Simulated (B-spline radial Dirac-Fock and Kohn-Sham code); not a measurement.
# Form factor and incoherent scattering function of Mn

System: the Mn atom, [Ar] 3d5 4s1 4p1 (an excited configuration).

The computed values come from a B-spline atomic structure program: configuration-average Dirac-Fock orbitals. f₀ is the Fourier transform of the spherical electron density, S the Waller-Hartree incoherent function, and s = sin θ/λ. The electron scattering factor follows from the Mott-Bethe formula f_e = 0.023934 Å⁻¹·(Z − f₀)/s².

| s (Å⁻¹) | f₀ | S | f_e (Å) |
| --- | --- | --- | --- |
| 0 | 25.000 | 0.000 | – |
| 0.05 | 24.152 | 1.178 | 8.122 |
| 0.1 | 22.434 | 2.943 | 6.140 |
| 0.15 | 20.685 | 4.452 | 4.590 |
| 0.2 | 19.014 | 5.866 | 3.582 |
| 0.25 | 17.393 | 7.226 | 2.913 |
| 0.3 | 15.833 | 8.504 | 2.438 |
| 0.35 | 14.370 | 9.678 | 2.077 |
| 0.4 | 13.038 | 10.752 | 1.789 |
| 0.45 | 11.857 | 11.733 | 1.553 |
| 0.5 | 10.835 | 12.629 | 1.356 |
| 0.6 | 9.239 | 14.179 | 1.048 |
| 0.7 | 8.133 | 15.432 | 0.824 |
| 0.8 | 7.367 | 16.434 | 0.659 |
| 0.9 | 6.808 | 17.246 | 0.538 |
| 1 | 6.360 | 17.927 | 0.446 |
| 1.1 | 5.963 | 18.520 | 0.377 |
| 1.2 | 5.586 | 19.051 | 0.323 |
| 1.4 | 4.849 | 19.979 | 0.246 |
| 1.6 | 4.143 | 20.755 | 0.195 |
| 1.8 | 3.505 | 21.394 | 0.159 |
| 2 | 2.963 | 21.910 | 0.132 |
| 2.5 | 2.037 | 22.791 | 0.088 |
| 3 | 1.563 | 23.320 | 0.062 |
| 3.5 | 1.319 | 23.681 | 0.046 |
| 4 | 1.171 | 23.959 | 0.036 |
| 5 | 0.956 | 24.363 | 0.023 |
| 6 | 0.769 | 24.622 | 0.016 |

f₀ starts at the number of electrons, 25, and has fallen to half at s ≈ 0.42 Å⁻¹. The sum of ⟨r²⟩ over the electrons is 52.20 bohr². It fixes the forward electron scattering factor, f_e(0) = (a₀/3)Σ⟨r²⟩ = 9.208 Å.
